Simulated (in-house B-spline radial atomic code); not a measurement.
Orbital energies and mean radii along the 36-electron series, configuration [Ar] 3d10 4s2 4p6. The effective charge is n√(-2ε), a non-relativistic measure. Computed with a B-spline radial code for spherical atoms: non-relativistic Hartree-Fock, average of the configuration, point nuclei.

This level leaves out relativity, spin-orbit splitting included, which matters for heavy ions.

| ion | Z | energy of 2p (Eh) | mean radius of 2p (bohr) | energy of 4p (Eh) | mean radius of 4p (bohr) | energy of 3s (Eh) | mean radius of 3s (bohr) | effective charge of 2p |
| --- | --- | --- | --- | --- | --- | --- | --- | --- |
| Fm64+ | 100 | -904.11 | 0.053046 | -164.44 | 0.28788 | -340.52 | 0.15241 | 85.046 |
| Md65+ | 101 | -925.41 | 0.052491 | -169.05 | 0.28429 | -349.31 | 0.15071 | 86.042 |
| No66+ | 102 | -946.96 | 0.051947 | -173.72 | 0.28079 | -358.21 | 0.14904 | 87.038 |
| Lr67+ | 103 | -968.76 | 0.051415 | -178.46 | 0.27737 | -367.23 | 0.14742 | 88.034 |
| Rf68+ | 104 | -990.81 | 0.050893 | -183.26 | 0.27404 | -376.35 | 0.14583 | 89.031 |
| Db69+ | 105 | -1013.11 | 0.050382 | -188.12 | 0.27079 | -385.58 | 0.14427 | 90.027 |
| Sg70+ | 106 | ? | ? | ? | ? | ? | ? | ? |
| Bh71+ | 107 | ? | ? | ? | ? | ? | ? | ? |
| Hs72+ | 108 | -1081.51 | 0.048907 | -203.07 | 0.26148 | -413.96 | 0.13979 | 93.017 |

Task: Fill in the row of Sg70+.

Result: energy of 2p (Eh): -1035.66; mean radius of 2p (bohr): 0.04988; energy of 4p (Eh): -193.04; mean radius of 4p (bohr): 0.26761; energy of 3s (Eh): -394.93; mean radius of 3s (bohr): 0.14275; effective charge of 2p: 91.023.

Task: Fill in the row of Bh71+.

Result: energy of 2p (Eh): -1058.46; mean radius of 2p (bohr): 0.049389; energy of 4p (Eh): -198.03; mean radius of 4p (bohr): 0.26451; energy of 3s (Eh): -404.39; mean radius of 3s (bohr): 0.14125; effective charge of 2p: 92.02.

Task: How does the screening of 2p change?

Result: Z less the effective charge goes from 14.95 at Z = 100 to 14.98 at Z = 108.

Cost: 9 timed runs behind this needed 0.03 to 0.19 s of wall time each (median 0.06 s), on one thread (processor not recorded).
